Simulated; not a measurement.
Values are calculated unless marked as measured or tabulated.
Species: V+. Configuration: [Ne] 3p6 3d4 4f2 (not the ground configuration). Code: a radial shooting solver on a logarithmic mesh with Libxc functionals. Model: Dirac Kohn-Sham, OLYP, spin-unpolarised, spherical densities, finite nucleus; open shells are shared between the two j in proportion to 2j + 1; Fermi nuclear charge, rms radius 3.6002 fm.

X-ray form factor f0, the Fourier transform of the density (f0(0) = 22):

sin(theta)/lambda (1/angstrom)  f0 (electrons)
0.05                                    20.507
0.1                                     18.938
0.15                                    17.890
0.2                                     16.634
0.25                                    15.240
0.3                                     13.872
0.4                                     11.474
0.5                                      9.681
0.6                                      8.433
0.8                                      6.936
1                                        5.952
1.25                                     4.869
1.5                                      3.893
2                                        2.491

Time and hardware: the calculation behind this took 0.1 s on one thread of Arm Neoverse V2. The host was shared with other jobs, which can slow a run.
